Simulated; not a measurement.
Species: neutral radium. Configuration: [Rn] 7s2.

Calculated with a radial shooting solver on a logarithmic mesh with Libxc functionals: Dirac Kohn-Sham, PBE, spin-unpolarised, spherical densities, point nucleus.

Energy parts (eV):
part                       energy
total                  -681652.68
kinetic                 817732.09
electron-nucleus      -1744549.02
Hartree                 257183.74
exchange-correlation    -12019.49

Orbitals (lengths in bohr, moments of r in powers of bohr; r(max) is where P^2 peaks; r(90%) holds 90 % of the orbital's charge):
\begin{tabular}{lrrrrrr}
orbital & occ. & eigenvalue (eV) & r(90%) & <r> & <1/r> & r(max) \\ \hline
1s1/2 & 2 & -104023.2 & 0.0268 & 0.01455 & 113.8 & 0.008768 \\
2s1/2 & 2 & -19096.31 & 0.0953 & 0.06041 & 28.49 & 0.05186 \\
2p1/2 & 2 & -18382.53 & 0.0829 & 0.04921 & 28.40 & 0.03743 \\
2p3/2 & 4 & -15305.85 & 0.0957 & 0.05890 & 21.65 & 0.04586 \\
3s1/2 & 2 & -4735.681 & 0.232 & 0.1571 & 10.40 & 0.1461 \\
3p1/2 & 2 & -4412.733 & 0.224 & 0.1480 & 10.30 & 0.1356 \\
3p3/2 & 4 & -3712.346 & 0.248 & 0.1655 & 8.523 & 0.1525 \\
3d3/2 & 4 & -3194.476 & 0.223 & 0.1431 & 8.426 & 0.1177 \\
3d5/2 & 6 & -3049.323 & 0.229 & 0.1484 & 8.052 & 0.1223 \\
4s1/2 & 2 & -1161.527 & 0.492 & 0.3436 & 4.445 & 0.3264 \\
4p1/2 & 2 & -1018.272 & 0.497 & 0.3429 & 4.331 & 0.3229 \\
4p3/2 & 4 & -839.9790 & 0.547 & 0.3786 & 3.719 & 0.3561 \\
4d3/2 & 4 & -609.9417 & 0.561 & 0.3779 & 3.533 & 0.3450 \\
4d5/2 & 6 & -576.8426 & 0.576 & 0.3888 & 3.402 & 0.3548 \\
4f5/2 & 6 & -275.7652 & 0.602 & 0.3850 & 3.112 & 0.3060 \\
4f7/2 & 8 & -267.5362 & 0.610 & 0.3907 & 3.062 & 0.3103 \\
5s1/2 & 2 & -241.3047 & 1.04 & 0.7323 & 1.928 & 0.6897 \\
5p1/2 & 2 & -188.1203 & 1.10 & 0.7682 & 1.813 & 0.7143 \\
5p3/2 & 4 & -149.0333 & 1.21 & 0.8495 & 1.589 & 0.7869 \\
5d3/2 & 4 & -72.0815 & 1.44 & 0.9793 & 1.351 & 0.8679 \\
5d5/2 & 6 & -66.5361 & 1.48 & 1.010 & 1.303 & 0.8931 \\
6s1/2 & 2 & -34.7368 & 2.39 & 1.678 & 0.7846 & 1.521 \\
6p1/2 & 2 & -20.7136 & 2.78 & 1.917 & 0.6797 & 1.689 \\
6p3/2 & 4 & -15.0905 & 3.17 & 2.177 & 0.5892 & 1.897 \\
7s1/2 & 2 & -3.2811 & 6.94 & 4.744 & 0.2633 & 4.093 \\
\end{tabular}

The highest occupied level is 7s1/2 at -3.281 eV. Summed over all electrons, <r^2> = 109.9 bohr^2, which gives a Langevin (diamagnetic) susceptibility term of -87 x 10^-6 cm^3/mol.

Run time: the calculation behind this took 0.3 s of wall time on one thread of Intel Xeon Platinum 8259CL. The host was shared with other jobs.
